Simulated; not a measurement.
Reactions of `[SH][Sn][SH]`.

Isolated molecules relaxed with PBE0-D4/def2-TZVP; ΔE leaves out vibrations. CBS: MP2 limit from def2 TZ/QZ plus the TZ coupled-cluster correction, frozen cores. This one scheme is used for every species. DFT in def2-TZVPP. Elements past krypton have def2 core potentials. For Cd, Ga, Sn outer-core shells are correlated without core-valence functions, which leaves a few kJ/mol of doubt a bond. Scalar relativity is left out up to krypton. One conformer a species, not always the lowest. Close contacts that the SMILES don't draw, and that count in the energies: Ga···S 2.62 Å in `S[CH2][GaH2]`.

```tsv
reaction	HF/CBS(def2) (kcal/mol)	B2PLYP (kcal/mol)
`[SH][Sn][SH]` + `C=C(O)S` → `[OH][Sn][SH]` + `C=C(S)S`	8.7	5.6
`[SH][Sn][SH]` + `CSC(C)C` → `C[S][Sn][SH]` + `CC(C)S`	1.9	1.2
`[SH][Sn][SH]` + `[OH][SnH2][F]` → `[F][Sn][SH]` + `[OH][SnH2][SH]`	-0.2	-1.0
`[SH][Sn][SH]` + `C[O][AlH][Cl]` → `[SH][Sn][Cl]` + `C[O][AlH][SH]`	5.2	5.2
`[SH][Sn][SH]` + `CC(C)O[Si]F` → `CC(C)[O][Sn][SH]` + `F[Si]S`	29.3	24.2
`[SH][Sn][SH]` + `CO[SiH2]Cl` → `[SH][Sn][Cl]` + `CO[SiH2]S`	3.5	3.8
`[SH][Sn][SH]` + `O[CH2][GaH2]` → `[OH][Sn][SH]` + `S[CH2][GaH2]`	-2.4	-8.3
`[SH][Sn][SH]` + `CC(C)[O][Cd][OH]` → `CC(C)[O][Sn][SH]` + `[OH][Cd][SH]`	-13.8	-12.4
`[SH][Sn][SH]` + `O=CC(O)F` → `[F][Sn][SH]` + `O=CC(O)S`	-0.2	-4.2
`[SH][Sn][SH]` + `C[S][SnH]([CH3])[F]` → `C[S][Sn][SH]` + `[CH3][SnH]([F])[SH]`	0.1	-0.9
```

Q: Give the CCSD(T)/CBS values in the same order. (Best estimate.)

A: the program gave: 4.9, 1.1, -0.9, 5.4, 22.9, 4.1, -9.8, -14.0, -4.6, -0.9 kcal/mol.

Largest T1 diagnostic: 0.017, for `[OH][Sn][SH]`.

Wall times of runs on species here (4 to 15 atoms): PBE0-D4/def2-TZVPP single point (26 runs), 0.5 to 8.5 s each on 2 to 4 threads, plus one NVIDIA H100 GPU for 3 of the runs; PBE0-D4/def2-TZVP vibrational analysis (22 runs), 10 s to 4.4 min each on 2 to 4 threads, plus one NVIDIA H100 GPU for 3 of the runs. They ran on various AMD EPYC, Arm Neoverse and Intel Xeon processors (where recorded). Some hosts and some GPUs were shared, and the program was a development build.
